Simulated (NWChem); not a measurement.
```
                 SMILES   formula       geometry optimised at
-  --------------------  --------  --------------------------
A      N[SiH](N)O[SiH3]  Si2N2H8O  B3LYP/6-31G* (spherical d)
B  O1[SiH2]C(=C)[SiH2]1  C2H6OSi2               PBE0/def2-SVP
C              BrB(N)Br   BNH2Br2         PBE-D3(BJ)/def2-SVP
D          C(F)[SiH2]CF  C2H6F2Si               PBE0/def2-SVP
```

Problem. Rank by dipole moment, lowest first, as NWChem gives it at PBE/6-31G*. Flexible species stand in one conformer each, which need not be the lowest.

Solution. D (1.11 D), A (1.47 D), B (2.01 D), C (3.18 D)
